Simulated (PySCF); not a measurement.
# CH8Ge2

The system: CH8Ge2, a small molecule; neutral, singlet. The structure, one conformer, was relaxed in the gas phase by PBE0-D3(BJ)/def2-SVP. No frequency run checks that it is a minimum.

SMILES: [CH3][GeH2][GeH3]

Coordinates in Å:
```
Ge1    -0.437   -0.782    0.056
C2      0.687   -0.470    1.629
Ge3    -0.225    1.049   -1.525
H4     -0.021   -2.102   -0.625
H5     -1.912   -0.922    0.489
H6      0.386    0.459    2.134
H7      1.742   -0.382    1.334
H8      0.589   -1.305    2.338
H9      0.733    0.686   -2.676
H10     0.343    2.295   -0.815
H11    -1.586    1.431   -2.137
```

Shieldings: GIAO PBE0/pcSseg-2. Shifts are against computed references at the same level: C TMS (σ 184.1 ppm), H TMS (σ 31.24 ppm). Core levels by delta-SCF with SCAN, pcX-2 on the ionised atom and pcseg-1 elsewhere, spin-free X2C; from the vacuum level, for chosen atoms.

Task: Give the NMR and core-level values of the distinct atoms.

Result: 
```csv
atoms,bonded to,σ (ppm),δ (ppm),core level (eV)
Ge1,1 C + 1 Ge + 2 H,1561.3,-,-
C2,1 Ge + 3 H,190.2,-6.0,1s 290.29
Ge3,1 Ge + 3 H,1664.3,-,-
H4 H5,1 Ge,27.26,3.98,-
H6 H7 H8,1 C,30.86,0.38,-
H9 H10 H11,1 Ge,27.67,3.57,-
```

Values are those of this one static structure, with the three H of a rotating XH3 group averaged; atoms that internal rotation interchanges would show their mean in an NMR spectrum.

Task: By CAM-B3LYP/def2-SVPD (TDDFT singlets, Tamm-Dancoff triplets, ionisation by delta-SCF), where does absorption start, and what does vertical ionisation take?

Result: The lowest singlet lies at 6.95 eV (f 0.025), the strongest of the first 6 at 7.52 eV (f 0.537), the lowest triplet at 6.36 eV; vertical ionisation takes 9.97 eV.

Shieldings and excitations lack spin-orbit coupling, which matters at and next to atoms heavier than Zn.

The 3 runs behind this took 3.1 min in all, one thread each of Arm Neoverse V1 on a shared host, launched as `OMP_NUM_THREADS=1 python cluster_run.py task.json out`.
